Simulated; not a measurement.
Species: Ca. Configuration: [Ar] 4s2 (the NIST ground configuration).

Calculated with a radial shooting solver on a logarithmic mesh with Libxc functionals: Dirac Kohn-Sham, BLYP, spin-unpolarised, spherical densities, point nucleus.

Energy parts (eV):
| part | energy |
|---|---|
| total | -18519.215 |
| kinetic | 18666.057 |
| electron-nucleus | -43999.169 |
| Hartree | 7799.978 |
| exchange-correlation | -986.082 |

Orbitals (lengths in bohr, moments of r in powers of bohr; r(90%) holds 90 % of the orbital's charge):
orbital  occ.  eigenvalue (eV)  r(90%)      <r^4>
1s1/2       2        -3950.558   0.137  0.0001625
2s1/2       2        -414.1450   0.568    0.04397
2p1/2       2        -337.1808   0.539    0.03626
2p3/2       4        -333.4882   0.542    0.03724
3s1/2       2         -46.7682    1.74      3.914
3p1/2       2         -28.0092    1.96      6.461
3p3/2       4         -27.6225    1.98      6.631
4s1/2       2          -3.6143    6.03      565.3

The highest occupied level is 4s1/2 at -3.614 eV. For comparison, the ionisation energy in NIST's Atomic Spectra Database is 6.113 eV (measured). In exact Kohn-Sham theory the highest level is minus the ionisation energy, but local and semilocal functionals leave it too shallow, through self-interaction and a potential that decays too fast; potentials with the right tail come closer. The density falls to 0.001 e/bohr^3 at r = 5.05 bohr. Summed over all electrons, <r^2> = 52.56 bohr^2, which gives a Langevin (diamagnetic) susceptibility term of -41.6 x 10^-6 cm^3/mol.

The run behind this took 0.07 s (wall time) on one thread (processor not recorded).
